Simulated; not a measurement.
```yaml
crystal:
  periodic: [false, false, false]
  atoms:
    - {symbol: W, position_ang: [1.479309, -0.089369, 1.352958]}
    - {symbol: O, position_ang: [1.129088, -0.076145, 3.130001]}
    - {symbol: O, position_ang: [3.152103, 0.111942, 1.125909]}
    - {symbol: O, position_ang: [-0.790367, 0.039210, 1.182977]}
    - {symbol: C, position_ang: [-1.628655, 0.998641, 0.723874]}
    - {symbol: C, position_ang: [-3.203433, 0.436851, 0.576883]}
    - {symbol: C, position_ang: [-1.414394, 2.259924, 0.684816]}
    - {symbol: C, position_ang: [-0.163125, 2.773081, 0.890468]}
    - {symbol: C, position_ang: [0.191727, 4.196859, 0.838247]}
    - {symbol: O, position_ang: [0.915701, 2.083049, 1.144745]}
    - {symbol: H, position_ang: [-3.804699, 1.265148, 0.260826]}
    - {symbol: H, position_ang: [-3.173543, -0.426774, -0.112749]}
    - {symbol: H, position_ang: [-3.442704, -0.097973, 1.483485]}
    - {symbol: H, position_ang: [-2.023564, 2.980547, 0.534355]}
    - {symbol: H, position_ang: [-0.485630, 4.797725, 0.720895]}
    - {symbol: H, position_ang: [0.991777, 4.491643, -0.013784]}
    - {symbol: H, position_ang: [0.912996, 4.447085, 1.814583]}
    - {symbol: O, position_ang: [1.067950, -1.867295, 1.043391]}
    - {symbol: C, position_ang: [0.952142, -2.701697, 0.038184]}
    - {symbol: C, position_ang: [0.957081, -4.253070, 0.417963]}
    - {symbol: C, position_ang: [0.646130, -2.205688, -1.228672]}
    - {symbol: C, position_ang: [0.662051, -0.853427, -1.735524]}
    - {symbol: C, position_ang: [0.617823, -0.429862, -3.288167]}
    - {symbol: O, position_ang: [1.091896, 0.043549, -0.889935]}
    - {symbol: H, position_ang: [0.665509, -4.883992, -0.474379]}
    - {symbol: H, position_ang: [1.650762, -4.513266, 0.746441]}
    - {symbol: H, position_ang: [0.025410, -4.319632, 1.112621]}
    - {symbol: H, position_ang: [0.607965, -2.935732, -1.976276]}
    - {symbol: H, position_ang: [0.493179, -1.449289, -3.819753]}
    - {symbol: H, position_ang: [1.723940, -0.078189, -3.456505]}
    - {symbol: H, position_ang: [-0.034883, 0.323290, -3.100789]}
basis:
  gaussian: {orbitals: def2-SVP}
hamiltonian: {xc: {name: r2SCAN}}
scf: {omitted_lower_state_checks: [starts]}
```

```sh
$ dft run in.yaml --threads 2 --pin off --events-out ev --progress --plain --max-ram 32768MiB --backend cuda --devices 0, --max-vram 18GiB
```

Output, abridged:

```
Functional definition: r2SCAN
3557 factors; their error is unknown
mean field evaluation 1: about -24636.0769 eV, gradient 1.4e2 eV
mean field evaluation 2: about -24276.7418 eV, gradient 3.6e2 eV
mean field evaluation 4: about -24672.7644 eV, gradient 4.1e1 eV
mean field evaluation 8: about -24676.5192 eV, gradient 5.3e0 eV
mean field evaluation 16: about -24676.5887 eV, gradient 6.3e-2 eV
mean field -24676.41303376 eV, -906.8414527173 hartree, gradient 3.3e-5 eV, S^2 0.000000; 0 other end points of the search recorded, 0 dependent functions left out
reference -24676.41305886 eV, -906.8414536396 hartree; 68, 68 occupied and 258, 258 virtual orbitals, 3557 factors
Total energy: -24676.41305886 eV, -906.8414536396 hartree
Checks for a lower state left out: starts
```

Run time 4.7 s (2 threads of AMD EPYC 7R13 on a shared host and a share (18 GiB) of an NVIDIA H100 80GB HBM3).

In the def2 sets W takes a core potential; there is no spin–orbit coupling.
